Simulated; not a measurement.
All-electron atom: Ra I in [Rn] 7s2. All-electron calculation, scalar-relativistic Kohn-Sham, PBE, spin-polarised, spherical densities, finite nucleus; Fermi nuclear charge, rms radius 5.7211 fm. Program: a radial shooting solver on a logarithmic mesh with Libxc functionals.

Unscreened Slater integrals over Kohn-Sham orbitals (cm^-1). They are taken over the spin-up orbitals. Empty in this configuration: 6d.

integral,value
"F0(7s,7s)",41767
"F0(7s,6p)",51666
"G1(7s,6p)",4851.0
"F0(7s,6s)",52788
"G0(7s,6s)",1921.3
"F0(7s,5d)",54559
"G2(7s,5d)",1693.4
"F0(7s,6d)",43609
"G2(7s,6d)",19166
"F0(6p,6p)",94393
"F2(6p,6p)",51390
"F0(6p,6s)",103730
"G1(6p,6s)",64412
"F0(6p,5d)",115860
"F2(6p,5d)",37719
"G1(6p,5d)",11963
"G3(6p,5d)",11055
"F0(6p,6d)",59258
"F2(6p,6d)",23260
"G1(6p,6d)",22331
"G3(6p,6d)",13794
"F0(6s,6s)",117840
"F0(6s,5d)",139070
"G2(6s,5d)",25310
"F0(6s,6d)",61067
"G2(6s,6d)",9465.5
"F0(5d,5d)",198340
"F2(5d,5d)",105070
"F4(5d,5d)",71211
"F0(5d,6d)",63262
"F2(5d,6d)",9975.7
"F4(5d,6d)",3764.1
"G0(5d,6d)",1619.7
"G2(5d,6d)",2077.4
"G4(5d,6d)",1749.8
"F0(6d,6d)",46699
"F2(6d,6d)",23032
"F4(6d,6d)",14754

Run time: the calculation behind this took 0.33 s of wall time on one thread (processor not recorded).
